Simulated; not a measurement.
Results of a calculation; reference values are marked as such.
Species: Lr LXXX. Configuration: [Ar] 3d6.

Code: a radial shooting solver on a logarithmic mesh with Libxc functionals. Model: non-relativistic Kohn-Sham, TPSS, spin-polarised, spherical densities, point nucleus; open shells are filled with parallel spins first (spin-orbit coupling, left out, can overturn this in heavy ions); meta-GGA in the generalised Kohn-Sham scheme; relativity is left out, which matters for an element this heavy.

Energy parts (hartree):
total: -26618.2862
kinetic: 26616.9768
electron-nucleus: -55954.2025
Hartree: 3002.3757
exchange-correlation: -283.4362

Orbitals (lengths in bohr, moments of r in powers of bohr; <r^-3> diverges for s and p1/2):
orbital  occ.  eigenvalue (hartree)      <r^2>      <r>  <r^-3>
1s down     1             -4899.069  0.0002872  0.01466       -
1s up       1             -4899.069  0.0002872  0.01466       -
2s up       1             -1051.960   0.004325  0.06081       -
2s down     1             -1050.831   0.004320  0.06077       -
2p up       3             -1029.543   0.003165  0.05121   40380
2p down     3             -1028.725   0.003160  0.05117   40450
3s up       1             -418.4171    0.02372   0.1445       -
3s down     1             -417.4345    0.02378   0.1447       -
3p up       3             -408.5315    0.02134   0.1361   10310
3p down     3             -407.3992    0.02141   0.1364   10250
3d up       5             -391.6263    0.01570   0.1168    1905
3d down     1             -390.0692    0.01577   0.1170    1900

The highest occupied level is 3d down at -10614.3 eV. The density falls to 0.001 e/bohr^3 at r = 0.45 bohr. Virial ratio -V/T = 2.00005. For comparison, the ionisation energy in NIST's Atomic Spectra Database is 10720 eV (theoretical). In exact Kohn-Sham theory the highest level is minus the ionisation energy, but local and semilocal functionals leave it too shallow, through self-interaction and a potential that decays too fast; potentials with the right tail come closer. The spin density at the nucleus is -27.09 e/bohr^3 (1s -0.90, 2s -79.52, 3s 53.34).

Time and hardware: the calculation behind this took 0.09 s (wall time) on one thread (processor not recorded).
